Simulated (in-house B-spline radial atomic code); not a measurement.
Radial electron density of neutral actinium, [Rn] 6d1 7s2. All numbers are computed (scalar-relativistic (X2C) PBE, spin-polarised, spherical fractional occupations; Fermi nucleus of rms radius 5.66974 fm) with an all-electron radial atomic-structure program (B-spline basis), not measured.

One-electron X2C: radii and densities carry no picture-change correction, so inner-shell <1/r> comes out high (for 1s by about 2 % at Z = 33, 5 % at 54, 10 % at 75, 30 % at 118) and <r> low.

Columns: r (bohr), 4πr²n(r) (electrons per bohr), bar.

```
0.000225    5.223 #
0.000285    7.073 ##
0.000361    9.504 ##
0.000457    12.68 ###
 0.00058    16.85 ####
0.000735     22.2 ######
0.000931    29.02 #######
 0.00118    37.59 ##########
  0.0015    48.28 ############
 0.00189    60.58 ###############
  0.0024     75.2 ###################
 0.00304    91.01 #######################
 0.00386    107.1 ###########################
 0.00489    121.4 ###############################
 0.00619    131.5 ##################################
 0.00785    135.2 ###################################
 0.00995    131.3 ##################################
  0.0126    121.9 ###############################
   0.016    112.8 #############################
  0.0202    113.1 #############################
  0.0257      129 #################################
  0.0325    154.5 #######################################
  0.0412    172.4 ############################################
  0.0522    165.6 ##########################################
  0.0662    142.8 ####################################
  0.0839    136.9 ###################################
   0.106    156.9 ########################################
   0.135    161.6 #########################################
   0.171    124.9 ################################
   0.216    98.15 #########################
   0.274    111.5 ############################
   0.347    110.5 ############################
    0.44    71.75 ##################
   0.558    42.24 ###########
   0.707    34.86 #########
   0.896    26.29 #######
    1.14    15.15 ####
    1.44    9.533 ##
    1.82    6.611 ##
    2.31    3.756 #
    2.93    1.862 
    3.71    1.085 
     4.7   0.6549 
    5.96   0.2874 
    7.56  0.07947 
    9.58    0.013 
    12.1 0.001155 
    15.4 4.474e-05
```

On this grid the curve has 4 maxima, near 0.00785, 0.0412, 0.135, 0.274 bohr.

The 7s down radial function P(r) = rR(r), positive near the nucleus:

```json
{"r (bohr)": "0.000225", "P": "0.01081"}
{"r (bohr)": "0.000361", "P": "0.01456"}
{"r (bohr)": "0.00058", "P": "0.01933"}
{"r (bohr)": "0.000931", "P": "0.02525"}
{"r (bohr)": "0.0015", "P": "0.03226"}
{"r (bohr)": "0.0024", "P": "0.03952"}
{"r (bohr)": "0.00386", "P": "0.04526"}
{"r (bohr)": "0.00619", "P": "0.04535"}
{"r (bohr)": "0.00995", "P": "0.0332"}
{"r (bohr)": "0.016", "P": "0.002449"}
{"r (bohr)": "0.0257", "P": "-0.04097"}
{"r (bohr)": "0.0412", "P": "-0.06004"}
{"r (bohr)": "0.0662", "P": "-0.00179"}
{"r (bohr)": "0.106", "P": "0.08233"}
{"r (bohr)": "0.171", "P": "0.0008127"}
{"r (bohr)": "0.274", "P": "-0.1162"}
{"r (bohr)": "0.44", "P": "0.08844"}
{"r (bohr)": "0.707", "P": "0.104"}
{"r (bohr)": "1.14", "P": "-0.2444"}
{"r (bohr)": "1.82", "P": "-0.05178"}
{"r (bohr)": "2.93", "P": "0.4606"}
{"r (bohr)": "4.7", "P": "0.4941"}
{"r (bohr)": "7.56", "P": "0.1829"}
{"r (bohr)": "12.1", "P": "0.02161"}
```

A run of the calculation behind this took 0.44 s (wall time) on one thread (processor not recorded).
